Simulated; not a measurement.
Q: Numerical settings for neutral livermorium, [Rn] 5f14 6d10 7s2 7p4. Calculated with a radial shooting solver on a logarithmic mesh with Libxc functionals: scalar-relativistic Kohn-Sham, LDA (Slater exchange, Perdew-Wang correlation), spin-polarised, spherical densities, point nucleus; open shells are filled with parallel spins first (spin-orbit coupling, left out, can overturn this in heavy ions). The defaults (mesh step 0.008 in ln r, mesh end at 40 bohr or more with all orbitals vanishing there, Anderson mixing 0.5 over 9 steps, residual threshold near 1e-9 with the energy settled to 1e-9 hartree or 1e-11 of itself, here a cap of 89 iterations) give E = -51881.028 hartree and 7p at -4.876 eV in 14 iterations. Run on one thread of a shared host, so times are rough (Arm Neoverse V2): 0.41 s of CPU time, 0.41 s wall, 14 iterations on 2728 mesh points. One setting is changed at a time: mesh step in ln r 0.005; mesh step in ln r 0.08; mesh step in ln r 0.03; mesh end (bohr) 400; mesh end (bohr) 3; residual threshold 0.01; residual threshold 1e-16; mixing 1.5; linear mixing, mixing 0.8; linear mixing, mixing 0.5; mixing history 2; iteration cap 8. Which runs fail to converge, and which converge to a wrong energy?

A: Not converged within the cap: mesh step in ln r 0.08; residual threshold 1e-16; linear mixing, mixing 0.8; iteration cap 8. Settled on a wrong energy, with an occupied level pushed above zero by the early mesh end: mesh end (bohr) 3 (+3.89 hartree). Apart from these: no run marked as converged misses the energy by more than 1 mhartree.
